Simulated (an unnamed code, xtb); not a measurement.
# CH3BLi2: which of two structures lies lower

We compare I, a singlet given by its coordinates, with II, a singlet given by its coordinates. Both are isolated molecules in the gas phase, relaxed with B3LYP-D4/def2-TZVP.

I (Å):

```yaml
atoms:
  - { symbol: C, position_ang: [-0.4704, -2.2960, -1.4303] }
  - { symbol: B, position_ang: [0.9423, -2.6751, -1.5694] }
  - { symbol: Li, position_ang: [-1.2359, -1.9247, -3.1258] }
  - { symbol: Li, position_ang: [0.3867, -0.8249, -0.6030] }
  - { symbol: H, position_ang: [-1.1864, -3.1382, -1.4600] }
  - { symbol: H, position_ang: [1.4341, -3.7627, -1.7391] }
  - { symbol: H, position_ang: [1.8234, -1.7891, -1.4387] }
```

Close contacts (Å): C1–B2 1.47, C1–Li3 1.90, C1–Li4 1.89, B2–Li4 2.16, Li3–Li4 3.19, C1–H5 1.11, B2–H6 1.21, B2–H7 1.26, Li3–H5 2.06, Li4–H7 1.92.

II (Å):

```xyz
7

C     1.0688   -2.5528   -1.2373
B    -0.3244   -2.3524   -1.5924
Li   -2.1008   -1.8491   -2.4799
Li    0.8469   -1.5614   -2.9850
H    -1.2038   -2.7748   -0.8509
H     1.4008   -3.0649   -0.3369
H     1.9765   -2.2396   -1.7865
```

Close contacts (Å): C1–B2 1.45, C1–Li4 2.02, B2–Li3 2.05, B2–Li4 1.98, Li3–Li4 3.00, C1–H6 1.09, C1–H7 1.11, B2–H5 1.23, Li3–H5 2.08, Li4–H7 1.78.

**Question.** Estimate E(II) − E(I) at the level CCSD(T)/def2-TZVPP.

**Answer.** Calculated at CCSD(T)/def2-TZVPP: E(II) − E(I) = +10.5 kcal/mol, so structure I lies lower.

How the difference moves with the method:

```
             level            geometry  E(II) − E(I) (kcal/mol)  departure from the last row (kcal/mol)  job, with rough time for the two
B3LYP-D4/def2-TZVP  B3LYP-D4/def2-TZVP                     +11.0                                    +0.5                optimisation, 53 s
     HF/def2-TZVPP  B3LYP-D4/def2-TZVP                     +11.4                                    +0.9           part of the CCSD(T) run
    MP2/def2-TZVPP  B3LYP-D4/def2-TZVP                     +12.4                                    +1.9           part of the CCSD(T) run
CCSD(T)/def2-TZVPP  B3LYP-D4/def2-TZVP                     +10.5                                                        single point, 22 s
```

The levels shown agree on the order. The largest departure from CCSD(T)/def2-TZVPP is that of MP2/def2-TZVPP, 1.9 kcal/mol. Levels run at GFN2-xTB geometries aren't shown.

With harmonic frequencies from B3LYP-D4/def2-TZVP (ideal gas, rigid rotor, one conformer each, 298.15 K, 1 atm): on the last row, ΔE + ΔZPE = +10.1, ΔH = +10.3, ΔG = +10.0 kcal/mol.

The correlated steps freeze 2 core orbitals; the last core shell of Li is correlated, in a basis made for valence electrons. Mirror images aren't counted in ΔG. Programs: unnamed code; the last row on 2 threads of Arm Neoverse V2 on a shared host.
